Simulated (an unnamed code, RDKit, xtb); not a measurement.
Species: C4H8O, charge 0, multiplicity 1. SMILES: CCCC=O

Atoms: C1, C2, C3, C4, O5, H6, H7, H8, H9, H10, H11, H12, H13. Bonds: C1-C2, C1-H6, C1-H7, C1-H8, C2-C3, C2-H9, C2-H10, C3-C4, C3-H11, C3-H12, C4-O5, C4-H13.

Optimised bond lengths (Å) and angles (degrees) at several levels: GFN-FF with xtb; MMFF94 with RDKit; GFN1-xTB with xtb; GFN2-xTB with xtb; B3LYP-D3(BJ)/def2-TZVP with the unnamed code.

```json
[
 {"coordinate": "C1-C2", "GFN-FF": "1.520", "MMFF94": "1.520", "GFN1-xTB": "1.526", "GFN2-xTB": "1.523", "B3LYP-D3(BJ)/def2-TZVP": "1.526"},
 {"coordinate": "C1-H6", "GFN-FF": "1.091", "MMFF94": "1.095", "GFN1-xTB": "1.091", "GFN2-xTB": "1.088", "B3LYP-D3(BJ)/def2-TZVP": "1.093"},
 {"coordinate": "C1-H7", "GFN-FF": "1.092", "MMFF94": "1.094", "GFN1-xTB": "1.090", "GFN2-xTB": "1.087", "B3LYP-D3(BJ)/def2-TZVP": "1.091"},
 {"coordinate": "C2-C3", "GFN-FF": "1.526", "MMFF94": "1.524", "GFN1-xTB": "1.531", "GFN2-xTB": "1.526", "B3LYP-D3(BJ)/def2-TZVP": "1.522"},
 {"coordinate": "C2-H9", "GFN-FF": "1.098", "MMFF94": "1.097", "GFN1-xTB": "1.094", "GFN2-xTB": "1.091", "B3LYP-D3(BJ)/def2-TZVP": "1.092"},
 {"coordinate": "C3-C4", "GFN-FF": "1.490", "MMFF94": "1.510", "GFN1-xTB": "1.506", "GFN2-xTB": "1.499", "B3LYP-D3(BJ)/def2-TZVP": "1.504"},
 {"coordinate": "C3-H11", "GFN-FF": "1.096", "MMFF94": "1.095", "GFN1-xTB": "1.095", "GFN2-xTB": "1.094", "B3LYP-D3(BJ)/def2-TZVP": "1.098"},
 {"coordinate": "C4-O5", "GFN-FF": "1.195", "MMFF94": "1.226", "GFN1-xTB": "1.198", "GFN2-xTB": "1.198", "B3LYP-D3(BJ)/def2-TZVP": "1.204"},
 {"coordinate": "C2-C1-H6", "GFN-FF": "111.2", "MMFF94": "111.0", "GFN1-xTB": "110.6", "GFN2-xTB": "110.7", "B3LYP-D3(BJ)/def2-TZVP": "111.3"},
 {"coordinate": "C2-C1-H7", "GFN-FF": "112.0", "MMFF94": "110.3", "GFN1-xTB": "110.0", "GFN2-xTB": "110.4", "B3LYP-D3(BJ)/def2-TZVP": "111.1"},
 {"coordinate": "H6-C1-H7", "GFN-FF": "107.5", "MMFF94": "108.1", "GFN1-xTB": "108.5", "GFN2-xTB": "108.3", "B3LYP-D3(BJ)/def2-TZVP": "107.7"},
 {"coordinate": "H6-C1-H8", "GFN-FF": "107.2", "MMFF94": "108.3", "GFN1-xTB": "108.5", "GFN2-xTB": "108.3", "B3LYP-D3(BJ)/def2-TZVP": "107.6"},
 {"coordinate": "C1-C2-C3", "GFN-FF": "113.2", "MMFF94": "111.5", "GFN1-xTB": "111.8", "GFN2-xTB": "111.7", "B3LYP-D3(BJ)/def2-TZVP": "112.5"}
]
```
